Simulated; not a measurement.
Basis-set extrapolation for CH6AlClOSi (`[CH3][Al]([Cl])[O][SiH3]`) (PBE0-D4/def2-TZVP geometry, frozen core). Multiplicity 1, RHF reference.

```json
{"": "HF", "def2-TZVPP": "-1106.857829", "def2-QZVPP": "-1106.893145"}
{"": "MP2 correlation", "def2-TZVPP": "-0.798059", "def2-QZVPP": "-0.863669"}
{"": "CCSD(T) correlation", "def2-TZVPP": "-0.883711", "def2-QZVPP": "not run"}
```

Energies in hartree. Use E(X) = E(∞) + A·exp(−7.88·√X) for Hartree–Fock and E(X) = E(∞) + B·X^(−2.97) for correlation, with X = 3 and 4, and add CCSD(T) minus MP2 of the smaller set to the MP2 limit.

**Question.** What is the CCSD(T) energy at the basis-set limit?

**Answer.** HF limit: -1106.893145 + (-0.035316) × 0.13774 = -1106.89801. MP2 limit: -0.863669 + (-0.065610) × 0.74074 = -0.91227. Higher-order term: -0.883711 − (-0.798059) = -0.08565. Total: -1107.89593 hartree, 405.4 kJ/mol below CCSD(T)/def2-TZVPP.

Wall-clock times of runs on this molecule (11 atoms): PBE0-D4/def2-TZVPP single point, 4.2 s; MP2/def2-QZVPP single point, 23 s; CCSD(T)/def2-TZVPP single point, 1.8 min; PBE0-D4/def2-TZVP vibrational analysis, 3.7 min. They ran on 4 threads (processor not recorded). The program was a development build.
